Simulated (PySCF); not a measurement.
# Fine-structure interval of Db(100+) by level of theory

Db(100+) [He] 2s2 2p1 [2p1/2^1, M_J = 1/2] → Db(100+) [He] 2s2 2p1 [2p3/2^1, M_J = 3/2], as a difference of total energies. Computed with PySCF 2.14 in an even-tempered Gaussian basis (15 s from 120 bohr⁻², ratio 2.4; 14 p from 150 bohr⁻², ratio 2.4; 5 d from 470 bohr⁻², ratio 2.6; 4 f from 710 bohr⁻², ratio 2.6), with the two-component X2C-1e Hamiltonian. Correlated levels: nothing frozen; the 22 highest virtual spinors dropped. "Screened" scales the spin-orbit matrix elements by Boettger's factors to mimic the two-electron term; Breit and QED terms are absent.

```csv
method,fine-structure interval (cm⁻¹)
GHF (screened spin-orbit),64956000
GMP2 (screened spin-orbit),64925000
GHF (bare spin-orbit),66666000
```
